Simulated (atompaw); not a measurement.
## What one change does to a pseudopotential (uranium, PAW (atompaw))

| Property | Result |
| --- | --- |
| Element | U |
| Generator | atompaw 4.2.0.5 |
| Type | PAW |
| Functional | LDA (PW92) |
| Relativity | scalar-relativistic |
| Frozen core | [Xe] 4f14 |
| Valence charge | 24 |
| Reference configuration | 5d10 5f3 6s2 6p6 6d1.5 7s1.5 7p0 |
| Partial waves | 6s (bound): rc 1.70 bohr; 7s (bound): rc 2.05 bohr; 6p (bound): rc 1.95 bohr; 7p (bound, empty): rc 3.00 bohr; 5d (bound): rc 1.70 bohr; 6d (bound): rc 1.55 bohr; 5f (bound): rc 1.20 bohr; 5f channel at 4.1 Ry: rc 1.20 bohr |
| Local potential | ultrasoft scheme with l = 4 at 0.5 Ry, radius 2.90 bohr |
| Core correction | smooth core density matched at 1.95 bohr |
| Augmentation charge | gaussian compensation charge, radius 2.70 bohr; PAW radius 3.00 bohr; waves and projectors: custom polynom vanderbiltortho |

Change: all radii scaled by about 1.12 (s 1.90, p 2.18, d 1.90, f 1.34 bohr); local potential ultrasoft scheme with l = 4 at 0.5 Ry, radius 3.26 bohr; augmentation gaussian compensation charge, radius 3.02 bohr; PAW radius 3.36 bohr; waves and projectors: custom polynom vanderbiltortho; core correction smooth core density matched at 2.18 bohr.

Cutoffs: the cutoffs (Ry, on a coarse ladder) from which the occupation-weighted sum of valence levels, in a spherical-Bessel basis at the reference potential, stays within 10 and 1 mRy of its value at 400 Ry; they do not see the model core or the augmentation charge, which bear on the density cutoff.

What does the change do?

The potential gets softer (90 Ry and 140 Ry → 80 Ry and 120 Ry); neither file shows a bound ghost. A larger radius leaves more room for a smooth pseudo-wave, so fewer plane waves are needed.

| quantity | base | changed |
| --- | --- | --- |
| cutoff, loose | 90 Ry | 80 Ry |
| cutoff, tight | 140 Ry | 120 Ry |
| loose cutoff by channel (10 mRy a level) | s 18 Ry, p 10 Ry, d 35 Ry, f 70 Ry | s 8 Ry, p 10 Ry, d 25 Ry, f 60 Ry |
| bound ghosts | none | none |
| lowest overlap eigenvalue by channel | s 0.12, p 0.31, d 1.00, f 1.00 | s 0.35, p 0.55, d 1.00, f 1.00 |

 The cutoffs see the waves, projectors and local potential, not the compensation charge or the core.

Time and hardware: of two timed runs behind this, the shorter needed 25 s of wall time and the longer 29 s, on one thread of Intel Xeon Platinum 8259CL. Launch command: `atompaw < U.input > U.log`. The machines were shared with other jobs.
